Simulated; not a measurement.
Coupled-cluster diagnostics for Me2Te2 (C2H6Te2).

Geometry of the singlet (r2SCAN-D4/def2-SVP):

Cartesian coordinates in Å:
```
C -0.3680 -1.0474 -1.9640
Te 0.8469 -1.7234 -0.2855
Te -0.6003 -0.6396 1.7319
C 0.3394 1.3258 1.7940
H 0.0795 -1.4848 -2.8692
H -0.3444 0.0476 -2.0257
H -1.3946 -1.4121 -1.8368
H -0.1393 1.8753 2.6187
H 1.4122 1.2085 1.9910
H 0.1685 1.8501 0.8457
```

In the def2 sets Te takes a core potential; there is no spin–orbit coupling. Correlated methods freeze 10 core orbitals; core or outer-core shells of Te are correlated, in sets that lack core-valence functions.

Q: Estimate the CCSD(T) correlation energy, the shares of MP2 and (T), T1 and the reference's ⟨S²⟩ for: charge 0, singlet, own geometry in def2-SVP; charge 1, doublet, vertical in def2-SVP; and the rough time on 4 threads of Arm Neoverse V2 on a shared host.

A: 
| state | basis | correlation (eV) | MP2 share (%) | (T) share (%) | T1 | ⟨S²⟩ (pure) | wall time |
| --- | --- | --- | --- | --- | --- | --- | --- |
| charge 0, singlet, own geometry | def2-SVP | -16.333 | 88.7 | 3.1 | 0.009 | 0.00 (0.00) | 11 s |
| charge 1, doublet, vertical | def2-SVP | -15.721 | 87.6 | 3.2 | 0.020 | 0.77 (0.75) | 56 s |
Customary marks for T1 are 0.02 (closed shells), 0.045 (open shells) and about 0.05 (3d metals). T1 exceeds 0.02 in 1 of 2 rows and 0.045 in 0; the higher it lies, the less the single-reference result can be trusted.
